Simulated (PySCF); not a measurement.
## ²⁹Si chemical shifts

- σ from GIAO-PBE0/pcSseg-1
- structure optimised with GFN2-xTB
- code: PySCF 2.14
- equivalent nuclei averaged, one conformer, non-relativistic Hamiltonian, no solvent model

Shieldings were converted by a linear fit to measured shifts: ²⁹Si (scatter 8.9 ppm rms, 25.8 ppm with the 6 outliers that the fit left out vs TMS, solution or neat liquid). A few per cent of atoms miss by over 2 rms, more outside the fitted compound classes.

(1) Give the ²⁹Si shifts of `CS[C@@H]1[SiH2]C[Si@H]1C#N`, `[SiH3]C#C[SiH2]O[SiH3]`, `C[C@@H]1N[SiH2]N[C@@H]1C(F)(F)F`, `O=C1C[SiH2][SiH2][SiH2]1`, `C=C=C[Si@@H](CF)CCC`, `N[SiH2]NC/C=C\C(F)(F)F`, `C=C[C@@H]1C[C@@H](F)CC[SiH2]1`.

(2) Order these by ²⁹Si shift, lowest first.
A. C[Si](C)(C)c1ccnnc1
B. CN[Si@H](N)CC(F)F
C. CC/C(=N/[SiH2]N)C(F)(F)F
D. C=C=C[C@H](CF)CC[SiH3]
E. C=[P@](C)(C[SiH3])C(C)C

## Answers

(1) 
| compound | environment | δ (ppm) |
| --- | --- | --- |
| [CH3:1][S:2][C@@H:3]1[SiH2:4][CH2:5][Si@H:6]1[C:7]#[N:8] | Si4: silicon bonded to 2 C, 2 H, in a 4-membered ring | -26.6 |
| [CH3:1][S:2][C@@H:3]1[SiH2:4][CH2:5][Si@H:6]1[C:7]#[N:8] | Si6: silicon bonded to 3 C, H, in a 4-membered ring | -37.2 |
| [SiH3:1][C:2]#[C:3][SiH2:4][O:5][SiH3:6] | Si6: silicon bonded to O, 3 H | -43.2 |
| [SiH3:1][C:2]#[C:3][SiH2:4][O:5][SiH3:6] | Si4: silicon bonded to C, O, 2 H | -53.8 |
| [SiH3:1][C:2]#[C:3][SiH2:4][O:5][SiH3:6] | Si1: silicon bonded to C, 3 H | -88.7 |
| C[C@@H]1N[SiH2]N[C@@H]1C(F)(F)F | silicon bonded to 2 N, 2 H, in a 5-membered ring | -27.2 |
| [O:1]=[C:2]1[CH2:3][SiH2:4][SiH2:5][SiH2:6]1 | Si4: silicon bonded to C, Si, 2 H, in a 5-membered ring | -76.3 |
| [O:1]=[C:2]1[CH2:3][SiH2:4][SiH2:5][SiH2:6]1 | Si6: silicon bonded to C, Si, 2 H, in a 5-membered ring | -90.3 |
| [O:1]=[C:2]1[CH2:3][SiH2:4][SiH2:5][SiH2:6]1 | Si5: silicon bonded to 2 Si, 2 H, in a 5-membered ring | -114.5 |
| C=C=C[Si@@H](CF)CCC | silicon bonded to 3 C, H | -26.1 |
| N[SiH2]NC/C=C\C(F)(F)F | silicon bonded to 2 N, 2 H | -39.4 |
| C=C[C@@H]1C[C@@H](F)CC[SiH2]1 | silicon bonded to 2 C, 2 H, in a 6-membered ring | -42.8 |

(2) E (-74.0 ppm, silicon bonded to C, 3 H), D (-64.4 ppm, silicon bonded to C, 3 H), C (-38.3 ppm, silicon bonded to 2 N, 2 H), B (-29.0 ppm, silicon bonded to C, 2 N, H), A (-10.1 ppm, silicon bonded to 4 C).

Cost: 12 timed runs behind this (PBE0/pcSseg-1 NMR shielding; inputs of 14 to 25 atoms) took 20 to 83 s of wall time each (median 47 s), on one thread of various Arm Neoverse and Intel Xeon processors (where recorded). Some hosts were shared, so the times are rough.
